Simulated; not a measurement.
`CCC#CCC` + `[Cl][InH][SeH]` → `C[Se][InH][Cl]` + `CC#CCC`  (substitution at a C–C bond)

Program: an electronic-structure code. Geometries: PBE0-D4/def2-TZVP. ΔE: electronic, gas phase. CCSD(T)/CBS adds triple-zeta CCSD(T) − MP2 to the extrapolated MP2 energy (def2 sets, frozen cores). Functionals use def2-TZVPP. Elements past krypton have def2 core potentials. For In, Se outer-core shells are correlated without core-valence functions, which leaves a few kJ/mol of doubt a bond. Scalar relativity is left out up to krypton. One conformer a species, not always the lowest.

| species | BHLYP energy (Eh) |
| --- | --- |
| `CCC#CCC` | -234.53873 |
| `[Cl][InH][SeH]` | -3053.09619 |
| `C[Se][InH][Cl]` | -3092.39417 |
| `CC#CCC` | -195.23727 |

Task: Work out ΔE.

Result: ΔE = (-3092.39417) + (-195.23727) − (-234.53873) − (-3053.09619) = 0.00348 Eh = +9.1 kJ/mol. CCSD(T)/CBS gives +4.2 kJ/mol.

Largest T1 diagnostic among the species: 0.012.

At CCSD(T), def2-SVP lies +17.4 kJ/mol from the extrapolated value and def2-TZVPP +1.5 kJ/mol. The D4 term adds −3.4 kJ/mol with B3LYP and −1.7 kJ/mol with PBE0; it sums over pairs of atoms, weighted by their polarisabilities, and B3LYP, whose exchange is more repulsive, gets the larger term.

B3LYP here is the variant with VWN-RPA as its local correlation; programs differ in this.

Wall-clock times of runs on species here: PBE0-D4/def2-TZVP vibrational analysis (4 runs), 99 s to 3.6 min each. They ran on 2 to 4 threads of AMD EPYC 7R13 or Intel Xeon Platinum 8488C (where recorded), plus one NVIDIA H100 GPU for one of the runs. Some shared hosts and GPUs; development build.
